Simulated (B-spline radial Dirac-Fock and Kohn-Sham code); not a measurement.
Calculated with a B-spline atomic structure program, using relaxed Dirac-Fock hole states (ΔSCF) with Breit and QED corrections and a finite nucleus. Free atoms and ions in their tabulated ground configurations, energies from the vacuum level.

Question: Order these levels by binding energy, lowest first.
A. Fr⁴⁺ 3s
B. Cf³⁺ 3d5/2
C. Sb⁺ 2p3/2
D. Th³⁺ 3d5/2
E. Rf⁺ 4s
F. Pb 3p1/2

Answer: E (2283.8 eV), D (3361.5 eV), F (3566.5 eV), C (4151.5 eV), B (4286.2 eV), A (4704.3 eV).

Question: Order these levels by binding energy, lowest first.
A. Re⁵⁺ 3d3/2
B. Dy 3p3/2
C. Bi⁶⁺ 3d3/2
D. Rf⁴⁺ 4s
E. Dy⁵⁺ 3s
F. Ta⁵⁺ 3d5/2

Answer: B (1680.5 eV), F (1803.6 eV), A (2025.3 eV), E (2132.2 eV), D (2315.6 eV), C (2776.2 eV).

Question: Order these levels by binding energy, lowest first.
A. W⁺ 3d5/2
B. Re³⁺ 3p3/2
C. Nb³⁺ 2s
D. Dy⁺ 3s
E. Ho 3p3/2
F. Lu⁷⁺ 3s

Answer: E (1747.1 eV), A (1824.9 eV), D (2058.8 eV), B (2414.4 eV), F (2619.5 eV), C (2744.5 eV).
